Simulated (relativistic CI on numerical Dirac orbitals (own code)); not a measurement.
**Judd-Ofelt analysis for Cf5+**

These numbers are calculated, not measured: Dirac-Coulomb-Breit CI, KLI orbitals optimised for each configuration, model QED (radiative potential, 1s self-energy scaled to tabulated hydrogen-like ionisation energies), valence Slater integrals scaled by 0.75 (own radial code, finite nucleus).

Configuration 5f⁷ alone, in intermediate coupling. Take Ω₂ = 0.77, Ω₄ = 5.58, Ω₆ = 1.66 (10⁻²⁰ cm²) and refractive index n = 1.58 as given. A_ED = 64π⁴e²ν³ n(n² + 2)²/[27h(2J + 1)] Σ Ω_λ |U^λ|², in Gaussian units with ν in cm⁻¹, and A_MD is n³ times the free-ion magnetic-dipole rate; a dash marks a rate that is forbidden or under 2 % of the level's free-ion decay.

Emitting level ⁴D°7/2 at 31787 cm⁻¹ (radiative decay alone: multiphonon quenching in a host is left out, and the level can lie too high or too low):

| To | ν (cm⁻¹) | U² squared | U⁴ squared | U⁶ squared | Free-ion A(M1) (s⁻¹) |
| --- | --- | --- | --- | --- | --- |
| ⁸S°7/2 | 31787 | 0.0359 | 0.0110 | 0.0000 | 42.3 |
| ⁴D°7/2 | 15416 | 0.1554 | 0.0265 | 0.0146 | 6.75 |
| ⁶P°5/2 | 9609 | 0.0001 | 0.1382 | 0.0316 | 3.86 |
| ⁶I°7/2 | 8418 | 0.0121 | 0.0106 | 0.0001 | - |
| ⁶I°9/2 | 7529 | 0.0008 | 0.1068 | 0.0440 | 4.21 |
| ⁶P°3/2 | 6302 | 0.1594 | 0.0938 | 0.0000 | - |
| ⁶I°17/2 | 5256 | 0.0000 | 0.0000 | 0.0477 | - |
| ⁶I°11/2 | 4219 | 0.0570 | 0.0307 | 0.2036 | - |
| ⁶I°13/2 | 2952 | 0.0000 | 0.0037 | 0.3647 | - |
| ⁶I°15/2 | 2246 | 0.0000 | 0.2129 | 0.2885 | - |
| ⁶D°9/2 | 2214 | 0.0233 | 0.0188 | 0.0096 | - |

(1) Give the rates, branching ratios and the radiative lifetime.

Results:

(1) The rates are:

```tsv
To	λ (nm)	A_ED (s⁻¹)	A_MD (s⁻¹)	β (%)
⁸S°7/2	315	916	167	56.9
⁴D°7/2	649	343	26.6	19.4
⁶P°5/2	1041	235	15.2	13.1
⁶I°7/2	1188	13.1	0	0.7
⁶I°9/2	1328	91.7	16.6	5.7
⁶P°3/2	1587	51.9	0	2.7
⁶I°17/2	1902	3.69	0	0.2
⁶I°11/2	2370	13.3	0	0.7
⁶I°13/2	3387	5.17	0	0.3
⁶I°15/2	4452	6.06	0	0.3
⁶D°9/2	4517	0.484	0	0.0
```

τ_rad = 5.25e-04 s. Computed level positions enter as ν³, so measured ones would change the rates. For the strongest line (315 nm) and an assumed effective width Δλ = 3 nm (300 cm⁻¹), the Füchtbauer-Ladenburg formula σ = λ⁴A/(8πcn²Δλ) gives a peak emission cross-section of 0.19 × 10⁻²⁰ cm².

The run behind this took 0.22 s of wall time on one thread (processor not recorded).
